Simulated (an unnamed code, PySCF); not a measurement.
Reaction 2 R1 → P1, each structure at its B3LYP-D3(BJ)/def2-TZVP stationary point, reached from a drawn start (curvature not checked).
R1, H2 (SMILES [H][H]) (charge 0, multiplicity 1):
```xyz
2

H      0.00000     0.00000     0.37199
H      0.00000     0.00000    -0.37199
```
P1, H4 (SMILES [H][H].[H][H]) (charge 0, multiplicity 1):
```xyz
4

H      0.0000     0.3720    -1.7047
H      0.0000    -0.3720    -1.7047
H      0.0000     0.0000     1.3327
H      0.0000     0.0000     2.0766
```

P less R. No zero-point or thermal terms. One arrangement of each flexible species, with no search for the lowest. No counterpoise correction.

CBS: X⁻³ extrapolation of the correlation energy, Hartree–Fock from the larger set.

The values were computed with the unnamed code with Gaussian orbitals; PySCF for the D3/D4 terms. All values are computed, each at the level named.

PBE/def2-TZVPPD gives -6.5 meV for the reaction energy.

Q: Where do these levels fall relative to PBE: PBE-D3(BJ)/def2-TZVPPD, r2SCAN/def2-TZVPPD, B3LYP/def2-TZVPPD, wB97M-V/def2-TZVPPD, B2PLYP/def2-TZVPPD, MP2/CBS(aug-cc-pVTZ, aug-cc-pVQZ), CCSD(T)/CBS(aug-cc-pVTZ, aug-cc-pVQZ).

A: PBE-D3(BJ)/def2-TZVPPD -3.8; r2SCAN/def2-TZVPPD 11.3; B3LYP/def2-TZVPPD 9.3; wB97M-V/def2-TZVPPD 2.9; B2PLYP/def2-TZVPPD 6.7; MP2/CBS(aug-cc-pVTZ, aug-cc-pVQZ) 2.6; CCSD(T)/CBS(aug-cc-pVTZ, aug-cc-pVQZ) 2.0 meV. 6 of 7 lie above PBE; the widest gap is to r2SCAN/def2-TZVPPD.
